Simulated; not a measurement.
Task: The mean radii <r> (bohr) of the occupied orbitals of an atom or ion are listed with their occupations. All-electron calculation, scalar-relativistic Kohn-Sham, LDA (Slater exchange, Perdew-Wang correlation), spin-polarised, spherical densities, finite nucleus; Fermi nuclear charge, rms radius of each element as measured or else 0.836 A^(1/3) + 0.57 fm. Program: a radial shooting solver on a logarithmic mesh with Libxc functionals.

| orbital | occ. | <r> |
|---|---|---|
| 1s down | 1 | 0.01201 |
| 1s up | 1 | 0.01201 |
| 2s up | 1 | 0.05035 |
| 2s down | 1 | 0.05035 |
| 2p up | 3 | 0.04812 |
| 2p down | 3 | 0.04812 |
| 3s up | 1 | 0.1302 |
| 3s down | 1 | 0.1302 |
| 3p up | 3 | 0.1364 |
| 3p down | 3 | 0.1364 |
| 3d up | 5 | 0.1247 |
| 3d down | 5 | 0.1247 |
| 4s up | 1 | 0.2796 |
| 4s down | 1 | 0.2796 |
| 4p up | 3 | 0.3049 |
| 4p down | 3 | 0.3049 |
| 4d up | 5 | 0.3151 |
| 4d down | 5 | 0.3150 |
| 4f up | 7 | 0.3047 |
| 4f down | 7 | 0.3047 |
| 5s up | 1 | 0.5666 |
| 5s down | 1 | 0.5663 |
| 5p up | 3 | 0.6432 |
| 5p down | 3 | 0.6429 |
| 5d up | 5 | 0.7435 |
| 5d down | 5 | 0.7432 |
| 6s up | 1 | 1.250 |
| 6s down | 1 | 1.254 |
| 6p up | 3 | 1.593 |
| 6p down | 3 | 1.601 |
| 5f up | 7 | 1.105 |
| 5f down | 5 | 1.115 |
| 7f up | 1 | 14.83 |

Name the element and its charge. Open shells, if any, are filled with parallel spins first.

Result: Z = 100, fermium, charge +1: Fm+ in [Rn] 5f12 7f1. The 1s radius gives Z: for a bare nucleus <r> = (2 gamma + 1)/(2Z) with gamma = sqrt(1 - (Z/c)^2), 0.01184 bohr for Z = 100, and screening makes it slightly larger (0.01201 here). The occupations add up to 99, and the charge is Z minus that.

Cost: the run behind this took 0.33 s of wall time on one thread (processor not recorded).
